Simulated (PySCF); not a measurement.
Compound: C3H6NSi (doublet state).
SMILES with atom numbers: `[SiH3:1][CH:2][C@@H:3]1[CH:4]=[N:5]1` (hydrogens: H6, H7, H8 on Si1; H9 on C2; H10 on C3; H11 on C4)

Geometry (GFN2-xTB, Å), atoms numbered from 1 in this order:
```xyz
11
C3H6NSi angstrom
Si    -1.9064   -0.0067    0.1295
C     -0.1879    0.3055   -0.4857
C      0.9662   -0.3961   -0.0316
C      2.3148    0.1975   -0.1478
N      2.1179   -0.6706   -1.0163
H     -2.8352   -0.0474   -1.0029
H     -2.3361    1.0677    1.0375
H     -1.9308   -1.2742    0.8606
H     -0.0119    1.0542   -1.2461
H      0.8222   -1.1679    0.7160
H      2.9927    0.9406    0.2007
```

The hyperfine couplings belong to this conformer and change with its torsions.

Method: PySCF, UKS B3LYP, pcH-1 on C H N Si, non-relativistic, mean-field spin-orbit, GIAO. The structure is a single GFN2-xTB conformer in the gas phase; no vibrational or solvent corrections. GFN2-xTB frequencies show an imaginary mode (32i cm⁻¹), so this geometry is no minimum at that level. The geometry wasn't refined by DFT: couplings that depend on bond lengths, twists or pyramidal angles can differ widely from those at the functional's own minimum. The SCF solution wasn't tested for stability.

Q: Where do the isotropic ENDOR lines of N5, H9, H11, H6/H7/H8 and H10 fall at 1213.8 mT, to first order?

A: For S = 1/2 in fast tumbling each set of equivalent nuclei gives two lines, ν± = |νn ± a/2| to first order, with νn = g_N μN B/h and μN/h = 7.62259 MHz/T.

```
  nuclei  isotope     g_N  νn (MHz)  a_iso (MHz)  lower line (MHz)  upper line (MHz)
      N5      14N  0.4038      3.74        -1.29              3.09              4.38
      H9       1H  5.5857     51.68       -47.99             27.69             75.67
     H11       1H  5.5857     51.68        45.51             28.93             74.44
H6/H7/H8       1H  5.5857     51.68        38.84             32.26             71.10
     H10       1H  5.5857     51.68         1.03             51.17             52.19
```

Q: Which pairs are centred on the nuclear Larmor frequency, and which on half the coupling?

A: Centred on νn, since |a| < 2νn: N5, H9, H11, H6/H7/H8 and H10. No pair has |a| > 2νn.

Means are taken over nuclei equivalent by connectivity, which assumes that they swap fast. The three 1H nuclei of mean +38.8 MHz run from 4.3 to 70.0 MHz in the frozen geometry.

The PySCF run behind this (11 atoms in its input) took 30 s (wall time) on one thread of Arm Neoverse V2, with a peak memory of 0.66 GiB. The host was shared, so the time is rough.
